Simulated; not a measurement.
Isomers of C2H4INSi, relaxed with PBE0-D4/def2-TZVP; electronic energies, one conformer each and not always the lowest. Functionals use def2-TZVPP; CBS adds triple-zeta CCSD(T) − MP2 to the MP2 limit of def2-TZVPP and def2-QZVPP.

Elements past krypton have def2 core potentials. Outer-core shells of I are correlated without core-valence functions. Spin–orbit coupling is left out.

**Question.** Order them by energy at frozen-core CCSD(T)/CBS, lowest first. (Estimate.)
A. `I[SiH]1C=CN1`
B. `C=C1N[SiH]1I`
C. `I[SiH2]C1=NC1`

**Answer.** A (0.0 kcal/mol), B (22.3 kcal/mol), C (36.1 kcal/mol).

**Question.** How do PBE-D4, B3LYP, r2SCAN-D4, MP2/CBS(def2) place them (kcal/mol, against `I[SiH]1C=CN1`)? (An estimate is asked.)

**Answer.** Computed: 
| isomer | PBE-D4 | B3LYP | r2SCAN-D4 | MP2/CBS(def2) |
| --- | --- | --- | --- | --- |
| `I[SiH2]C1=NC1` | 34.9 | 34.0 | 36.5 | 37.3 |
| `C=C1N[SiH]1I` | 18.4 | 18.7 | 19.5 | 22.7 |

B3LYP here is the variant with VWN-RPA as its local correlation; programs differ in this.

Wall times of runs on species here (9 atoms): PBE-D4/def2-TZVPP single point (3 runs), 1.8 to 3 s each; CCSD(T)/def2-TZVPP single point (3 runs), 2 to 4 min each. They ran on 4 threads of Arm Neoverse V1 or Intel Xeon Platinum 8488C. The hosts were shared with other jobs. The program was a development build.
